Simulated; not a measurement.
Reactions of CH$_{6}$BNS, SMILES `CB(N)S`.

Computed with an electronic-structure code on PBE0-D4/def2-TZVP structures; ΔE is electronic, products minus reactants. CCSD(T)/CBS adds triple-zeta CCSD(T) − MP2 to the extrapolated MP2 energy (def2 sets, frozen cores). This one scheme is used for every species. DFT in def2-TZVPP. def2 core potentials past Kr. For Br, Ga, Ge, Sn outer-core shells are correlated without core-valence functions, which leaves a few kJ/mol of doubt a bond. Scalar relativity is left out up to krypton. Each species was taken in one conformer, which may not be the lowest.

```json
{"reaction": "`CB(N)S` + `F[CH]([SiH3])[SnH3]` → `CB([SiH3])S` + `N[CH](F)[SnH3]`", "PBE-D4 (eV)": "1.29", "B2PLYP (eV)": "1.46", "CCSD(T)/CBS(def2) (eV)": "1.47"}
{"reaction": "`CB(N)S` + `C[O][GeH]([OH])[Cl]` → `C[O][GeH]([Cl])[O]C` + `NBS`", "PBE-D4 (eV)": "0.98", "B2PLYP (eV)": "0.96", "CCSD(T)/CBS(def2) (eV)": "1.00"}
{"reaction": "`CB(N)S` + H₂ → `CBN` + H₂S", "PBE-D4 (eV)": "0.50", "B2PLYP (eV)": "0.39", "CCSD(T)/CBS(def2) (eV)": "0.45"}
{"reaction": "`CB(N)S` + `OC[S][GeH3]` → `CB(O)S` + `NC[S][GeH3]`", "PBE-D4 (eV)": "-0.27", "B2PLYP (eV)": "-0.31", "CCSD(T)/CBS(def2) (eV)": "-0.33"}
{"reaction": "`CB(N)S` + H₂S → `NB(S)S` + CH₄", "PBE-D4 (eV)": "-0.63", "B2PLYP (eV)": "-0.60", "CCSD(T)/CBS(def2) (eV)": "-0.59"}
{"reaction": "`CB(N)S` + NH₃ → `CB(N)N` + H₂S", "PBE-D4 (eV)": "-0.16", "B2PLYP (eV)": "-0.25", "CCSD(T)/CBS(def2) (eV)": "-0.21"}
{"reaction": "`CB(N)S` + CH₃NH₂ → `CNB(C)N` + H₂S", "PBE-D4 (eV)": "-0.22", "B2PLYP (eV)": "-0.27", "CCSD(T)/CBS(def2) (eV)": "-0.28"}
{"reaction": "`CB(N)S` + HBr → `NB(S)Br` + CH₄", "PBE-D4 (eV)": "-0.80", "B2PLYP (eV)": "-0.82", "CCSD(T)/CBS(def2) (eV)": "-0.82"}
{"reaction": "`CB(N)S` + `[GaH3]` → `C[B](N)[GaH2]` + H₂S", "PBE-D4 (eV)": "0.82", "B2PLYP (eV)": "0.87", "CCSD(T)/CBS(def2) (eV)": "0.81"}
{"reaction": "`CB(N)S` + `O[SiH2]O[SiH](O)O` → `CO[SiH](O)O[SiH2]O` + `NBS`", "PBE-D4 (eV)": "0.98", "B2PLYP (eV)": "0.96", "CCSD(T)/CBS(def2) (eV)": "1.01"}
```

Largest T1 diagnostic: 0.014, for `CB([SiH3])S`.

Wall times of runs on species here (2 to 15 atoms): PBE-D4/def2-TZVPP single point (25 runs), 0.1 to 16 s each on 2 to 4 threads, plus one NVIDIA H100 GPU for 3 of the runs; PBE0-D4/def2-TZVPP single point (25 runs), 0.05 to 16 s each on 2 to 4 threads, plus one NVIDIA H100 GPU for 3 of the runs; PBE0-D4/def2-TZVP relaxation (25 runs), 0.15 s to 4.3 min each on 2 to 4 threads, plus one NVIDIA H100 GPU for 3 of the runs; PBE0-D4/def2-TZVP vibrational analysis (18 runs), 0.15 s to 6.5 min each on 2 to 4 threads. They ran on various AMD EPYC, Arm Neoverse and Intel Xeon processors (where recorded). Some hosts and some GPUs were shared with other jobs. The program was a development build.
